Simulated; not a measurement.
Reactions of CH$_{6}$BrNOSi, SMILES `CO[SiH](N)Br`.

Calculated with an electronic-structure code (gas phase, PBE0-D4/def2-TZVP geometries, no zero-point term in ΔE). CBS: MP2 limit from def2 TZ/QZ plus the TZ coupled-cluster correction, frozen cores. This one scheme is used for every species. DFT in def2-TZVPP. B3LYP here is the variant with VWN-RPA as its local correlation; programs differ in this. def2 core potentials past Kr. For Br, I, In outer-core shells are correlated without core-valence functions, which leaves a few kJ/mol of doubt a bond. Scalar relativity is left out up to krypton. One conformer a species, not always the lowest.

| reaction | CCSD(T)/CBS(def2) (kcal/mol) |
| --- | --- |
| `CO[SiH](N)Br` + `[CH3][InH][SH]` → `CO[SiH2]N` + `[CH3][In]([SH])[Br]` | ? |
| `CO[SiH](N)Br` + `N[SiH](O)O` → `CN[SiH](O)O` + `N[SiH](O)Br` | -3.9 |
| `CO[SiH](N)Br` + CH₄ → `CO[SiH](C)N` + HBr | 26.8 |
| `CO[SiH](N)Br` + SiH₄ → `CO[SiH](N)[SiH3]` + HBr | 28.6 |
| `CO[SiH](N)Br` + `FCCI` → `N[SiH](Br)CF` + `COCI` | 39.7 |
| `CO[SiH](N)Br` + `C=CS` → `C=CSC` + `N[SiH](O)Br` | ? |
| `CO[SiH](N)Br` + CH₄ → `C[SiH](N)Br` + CH₃OH | 25.6 |
| `CO[SiH](N)Br` + `CF` → `N[SiH](Br)CF` + CH₃OH | 30.3 |

Question: Fill in the missing values. (An estimate is asked.)

Answer: The calculation gave: `CO[SiH](N)Br` + `[CH3][InH][SH]` → `CO[SiH2]N` + `[CH3][In]([SH])[Br]`: -9.8 kcal/mol; `CO[SiH](N)Br` + `C=CS` → `C=CSC` + `N[SiH](O)Br`: -12.9 kcal/mol.

Largest T1 diagnostic: 0.013, for `[CH3][InH][SH]`.

Wall times of runs on species here (2 to 14 atoms): PBE0-D4/def2-TZVPP single point (20 runs), 0.25 to 8.6 s each on 2 to 4 threads, plus one NVIDIA H100 GPU for 2 of the runs; PBE0-D4/def2-TZVP vibrational analysis (14 runs), 1.7 s to 5 min each on 2 to 4 threads. They ran on various AMD EPYC, Arm Neoverse and Intel Xeon processors (where recorded). Some hosts and some GPUs were shared, so the times are rough. The program was a development build.
